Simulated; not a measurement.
An input meant for S-phenylthianthrenium hydroxide, `[OH-].c1ccc([S+]2c3ccccc3Sc3ccccc32)cc1` (charge 0, singlet; atoms displaced at random, 0.15 Å in each coordinate).

```yaml
crystal:
  periodic: [false, false, false]
  atoms:
    - {symbol: O, position_ang: [-4.874862, 0.267678, -2.621580]}
    - {symbol: H, position_ang: [-5.563516, -1.333943, -2.737545]}
    - {symbol: C, position_ang: [-2.359776, 7.283681, 2.011727]}
    - {symbol: C, position_ang: [0.537360, 6.040736, 1.084596]}
    - {symbol: C, position_ang: [0.685893, 3.390358, 0.780849]}
    - {symbol: C, position_ang: [-1.869194, 2.192865, 0.511021]}
    - {symbol: S, position_ang: [-2.215811, -0.881629, -0.304067]}
    - {symbol: C, position_ang: [0.085426, -2.316600, 2.283125]}
    - {symbol: C, position_ang: [0.726701, -0.942903, 3.970299]}
    - {symbol: C, position_ang: [2.291658, -1.466456, 6.195352]}
    - {symbol: C, position_ang: [3.262004, -4.233476, 6.099515]}
    - {symbol: C, position_ang: [3.119779, -5.427998, 3.802004]}
    - {symbol: C, position_ang: [1.292002, -4.879857, 1.851663]}
    - {symbol: S, position_ang: [0.571651, -6.203725, -1.180644]}
    - {symbol: C, position_ang: [0.693518, -3.406506, -3.378243]}
    - {symbol: C, position_ang: [2.086517, -4.199763, -5.692872]}
    - {symbol: C, position_ang: [2.074784, -2.471117, -7.369777]}
    - {symbol: C, position_ang: [1.292991, -0.128897, -7.616523]}
    - {symbol: C, position_ang: [-0.430354, 0.384891, -4.317321]}
    - {symbol: C, position_ang: [-0.140297, -1.084547, -3.039755]}
    - {symbol: C, position_ang: [-4.278561, 3.910531, 1.852118]}
    - {symbol: C, position_ang: [-4.222874, 6.181808, 2.393617]}
    - {symbol: H, position_ang: [-2.043208, 9.465719, 2.533789]}
    - {symbol: H, position_ang: [2.669313, 7.456798, 0.960642]}
    - {symbol: H, position_ang: [2.065431, 2.575524, 0.003396]}
    - {symbol: H, position_ang: [0.092953, 0.969983, 5.221602]}
    - {symbol: H, position_ang: [2.686976, -0.996124, 8.556555]}
    - {symbol: H, position_ang: [4.445010, -5.306200, 7.701287]}
    - {symbol: H, position_ang: [3.959195, -7.679381, 3.476200]}
    - {symbol: H, position_ang: [3.823659, -6.169068, -5.435968]}
    - {symbol: H, position_ang: [3.515241, -2.726166, -9.296760]}
    - {symbol: H, position_ang: [1.052412, 1.215879, -8.697513]}
    - {symbol: H, position_ang: [-1.650287, 1.531480, -4.528492]}
    - {symbol: H, position_ang: [-6.052649, 2.173951, 1.572784]}
    - {symbol: H, position_ang: [-5.719592, 6.966406, 2.746542]}
basis:
  gaussian: {orbitals: "6-31G*"}
hamiltonian: {xc: {name: B3LYP5}}
scf: {omitted_lower_state_checks: [starts]}
output: {forces: true}
```

```sh
$ dft run in.yaml --threads 2 --pin off --events-out ev --progress --plain --max-ram 32768MiB --backend cuda --devices 0, --max-vram 18GiB
```

Shortened log:

```
Functional definition: B3LYP5
3532 factors; integrals over basis functions are off by at most 6.9e-4 eV
mean field evaluation 1: about -42343.2240 eV, gradient 1.2e2 eV
mean field evaluation 2: about -39801.4048 eV, gradient 5.3e2 eV
mean field evaluation 4: about -40628.4203 eV, gradient 4.1e2 eV
mean field evaluation 8: about -42424.2431 eV, gradient 6.3e0 eV
mean field evaluation 16: about -42426.0781 eV, gradient 2.1e-1 eV
mean field evaluation 32: about -42426.0797 eV, gradient 2.5e-6 eV
mean field -42426.07972095 eV, -1559.1296723151 hartree, gradient 2.5e-6 eV, S^2 0.000000; 0 other end points of the search recorded, 0 dependent functions left out
reference -42426.08083914 eV, -1559.1297134079 hartree; 81, 81 occupied and 270, 270 virtual orbitals, 3532 factors
Total energy: -42426.08083914 eV, -1559.1297134079 hartree
Atom 0 at    -4.874862     0.267678    -2.621580 Å, force    -1.309757    -4.314234     0.102813 eV/Å
Atom 1 at    -5.563516    -1.333943    -2.737545 Å, force     1.804025     4.147052     0.321385 eV/Å
Atom 2 at    -2.359776     7.283681     2.011727 Å, force    -2.071538     0.082467     0.325326 eV/Å
Atom 3 at     0.537360     6.040736     1.084596 Å, force     1.308285    -0.447716    -0.333972 eV/Å
Atom 4 at     0.685893     3.390358     0.780849 Å, force     1.350069    -0.710626    -1.186467 eV/Å
Atom 5 at    -1.869194     2.192865     0.511021 Å, force     0.807146    -0.652587    -0.150824 eV/Å
Atom 6 at    -2.215811    -0.881629    -0.304067 Å, force     0.318130     1.638023    -0.048688 eV/Å
Atom 7 at     0.085426    -2.316600     2.283125 Å, force     1.014937     1.295922     2.310604 eV/Å
Atom 8 at     0.726701    -0.942903     3.970299 Å, force    -0.396981    -0.694648    -0.549832 eV/Å
Atom 9 at     2.291658    -1.466456     6.195352 Å, force     0.512376    -0.730608     0.806840 eV/Å
Atom 10 at     3.262004    -4.233476     6.099515 Å, force     0.329564    -1.145905     0.262860 eV/Å
Atom 11 at     3.119779    -5.427998     3.802004 Å, force     0.162690    -0.658012     0.072790 eV/Å
Atom 12 at     1.292002    -4.879857     1.851663 Å, force     0.112804     0.416298     0.573887 eV/Å
Atom 13 at     0.571651    -6.203725    -1.180644 Å, force     0.303549     1.014441     0.498658 eV/Å
Atom 14 at     0.693518    -3.406506    -3.378243 Å, force    -0.209587     1.264309    -0.563213 eV/Å
Atom 15 at     2.086517    -4.199763    -5.692872 Å, force    -0.149828     0.870734    -0.473753 eV/Å
Atom 16 at     2.074784    -2.471117    -7.369777 Å, force     0.775571    -0.060373    -0.492813 eV/Å
Atom 17 at     1.292991    -0.128897    -7.616523 Å, force     0.311894     1.285378    -1.101829 eV/Å
Atom 18 at    -0.430354     0.384891    -4.317321 Å, force    -1.309338    -1.705047     2.590619 eV/Å
Atom 19 at    -0.140297    -1.084547    -3.039755 Å, force    -0.408556     2.237794    -3.344452 eV/Å
Atom 20 at    -4.278561     3.910531     1.852118 Å, force    -0.384657     1.308687    -0.284648 eV/Å
Atom 21 at    -4.222874     6.181808     2.393617 Å, force    -0.568402     0.680212     0.583986 eV/Å
Atom 22 at    -2.043208     9.465719     2.533789 Å, force    -0.626161    -2.256462    -0.287866 eV/Å
Atom 23 at     2.669313     7.456798     0.960642 Å, force    -1.601947    -1.195617     0.137997 eV/Å
Atom 24 at     2.065431     2.575524     0.003396 Å, force    -2.832737     1.765114     1.447523 eV/Å
Atom 25 at     0.092953     0.969983     5.221602 Å, force     0.208272    -1.649980    -1.184527 eV/Å
Atom 26 at     2.686976    -0.996124     8.556555 Å, force    -0.532390    -0.325558    -1.991050 eV/Å
Atom 27 at     4.445010    -5.306200     7.701287 Å, force    -1.170247     1.228405    -1.876567 eV/Å
Atom 28 at     3.959195    -7.679381     3.476200 Å, force    -0.796959     1.991919     0.380849 eV/Å
Atom 29 at     3.823659    -6.169068    -5.435968 Å, force    -0.913049     1.305338    -0.123219 eV/Å
Atom 30 at     3.515241    -2.726166    -9.296760 Å, force    -1.221696     0.185299     1.730230 eV/Å
Atom 31 at     1.052412     1.215879    -8.697513 Å, force     0.356488    -3.093428     1.747031 eV/Å
Atom 32 at    -1.650287     1.531480    -4.528492 Å, force     2.481959    -2.875318     0.813583 eV/Å
Atom 33 at    -6.052649     2.173951     1.572784 Å, force     1.066624     1.447682     0.402772 eV/Å
Atom 34 at    -5.719592     6.966406     2.746542 Å, force     3.279448    -1.648954    -1.116034 eV/Å
Dipole moment:     0.526789     0.765112    -0.401058 e Å
Checks for a lower state left out: starts
```

Question: What is wrong with this run?

Answer: The coordinates are in bohr but typed as ångström. The run converged. The result belongs to that input, not to the species as meant.

Run time: the calculation behind this (35 atoms in its input) took 27 s on one NVIDIA H100 GPU, with 2 threads of AMD EPYC 7R13. The host and GPU were shared with other jobs. The program was a development build.
